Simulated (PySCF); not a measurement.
Correlation energy of Bi (bismuth, neutral)

[Xe] 4f14 5d10 6s1 6p3 7s1, high-spin 6S determinant (an excited configuration). Calculation: PySCF 2.14, in aug-cc-pVTZ-DK3 (9s8p6d3f, 84 functions); scalar relativity by spin-free X2C-1e. Frozen: [Xe] 4f14 5d10; 5 electrons correlated.

```
  level  correlation energy (mhartree)
   CCSD                         -28.52
    (T)                          -0.59
CCSD(T)                         -29.11
```

Diagnostics: T1 = 0.0080, D1 = 0.0234, largest double amplitude 0.024.

Q: Is a single reference adequate?

A: Yes, within this model without spin-orbit coupling: T1 lies below 0.03 and no double amplitude reaches 0.07.

Spin-orbit coupling is strong in this species, so the high-spin LS determinant is a model state.
